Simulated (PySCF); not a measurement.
The same groups moved round the core (azulene fluoro+boryl). All species are isolated molecules in the gas phase. One relaxed conformer stands for each flexible species; it need not be the lowest. Strings in code marks are SMILES.

The S1 excitation (TDA) from two functionals at the same geometries (B3LYP-D3(BJ)/def2-SVP), both in PySCF: PBE-D3(BJ)/def2-TZVP and TPSSh-D3(BJ)/def2-TZVP. Excitations are Tamm–Dancoff values on a coarser integration grid. The basis has no diffuse functions, so Rydberg states are missing or too high.

| species | PBE-D3(BJ)/def2-TZVP (eV) | TPSSh-D3(BJ)/def2-TZVP (eV) |
|---|---|---|
| `Bc1c(F)cc2cccccc1-2` | 2.71 | 2.83 |
| `Bc1c(F)cccc2cccc1-2` | 2.19 | 2.39 |
| `Bc1cc(F)c2cccccc1-2` | 2.26 | 2.40 |
| `Bc1cc2cccc(F)cc-2c1` | 1.82 | 1.94 |
| `c12cccc-2cc(c(F)cc1)B` | 2.56 | 2.66 |
| `Bc1cc2cccccc-2c1F` | 1.70 | 1.84 |
| `c1c2-c(cc(ccc2F)B)cc1` | 2.57 | 2.68 |
| `c1(ccc(cc2-c1ccc2)F)B` | 1.76 | 1.89 |
| `Bc1ccc2c(F)ccccc1-2` | 2.59 | 2.71 |
| `Bc1ccc2cc(F)cc-2cc1` | 2.10 | 2.24 |

Over these rows, drawn at random from the members with no instability flagged (it was tested for open shells, ions and some series alone), PBE minus TPSSh-D3(BJ): mean -0.13 eV, from -0.20 eV to -0.11 eV.
